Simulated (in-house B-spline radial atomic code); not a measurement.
Configurations of No II (No+), with energies counted from [Rn] 5f14 7s1. Method: Dirac-Hartree-Fock, average of configuration, Fermi nucleus of rms radius 5.89892 fm. Calculated with an all-electron radial atomic-structure program (B-spline basis). Energies include first-order Breit, QED and recoil terms.

Occupations are held fixed; configurations that lie above the ionisation limit could autoionise.

| configuration | E - E(ref) (eV) | highest orbital | its <r> (bohr) |
| --- | --- | --- | --- |
| [Rn] 5f14 6d1 | 3.5997 | 6d5/2 | 3.348 |
| [Rn] 5f14 10s1 | 9.829 | 10s1/2 | 20.46 |
| [Rn] 5f14 9g1 | 11.158 | 9g7/2 | 55.74 |
| [Rn] 5f13 7s1 7d1 | 11.917 | 7d5/2 | 7.97 |
| [Rn] 5f13 5g1 7s1 | 14.19 | 5g7/2 | 13.73 |
| [Rn] 5f13 7s1 7g1 | 15.256 | 7g7/2 | 31.7 |
| [Rn] 5f13 7s1 10g1 | 15.823 | 10g7/2 | 69.93 |
| [Xe] 4f14 5d10 5f14 6s2 6p5 7s1 8f1 | 38.051 | 8f7/2 | 23.69 |
| [Xe] 4f14 5d10 5f14 6s2 6p5 7s1 9g1 | 38.906 | 9g7/2 | 55.68 |
| [Xe] 4f14 5d9 5f14 6s2 6p6 7s1 7p1 | 159.96 | 7p3/2 | 4.731 |

Problem. Order these further configurations by energy, lowest first.
A. [Xe] 4f14 5d10 5f14 6s2 6p5 7s1 11f1
B. [Xe] 4f14 5d9 5f14 6s2 6p6 7s1 11f1
C. [Xe] 4f14 5d9 5f14 6s2 6p6 7s1 8p1
D. [Rn] 5f13 7s1 10p1
E. [Xe] 4f14 5d9 5f14 5g1 6s2 6p6 7s1

Solution. D (14.644 eV), A (38.901 eV), C (164.52 eV), E (166.59 eV), B (168.09 eV).

Problem. How far above the reference does [Rn] 5f14 8g1 lie?

Solution. 10.98 eV; its least bound orbital is 8g7/2 with <r> = 42.99 bohr.

Problem. How far above the reference does [Rn] 5f14 7d1 lie?

Solution. 7.6848 eV; its least bound orbital is 7d5/2 with <r> = 8.504 bohr.

Problem. How far above the reference does [Rn] 5f14 7p1 lie?

Solution. 4.0075 eV; its least bound orbital is 7p3/2 with <r> = 5.201 bohr.

Cost: 21 timed runs behind this needed 2 to 11 s of wall time each (median 4.4 s), on one thread (processor not recorded).
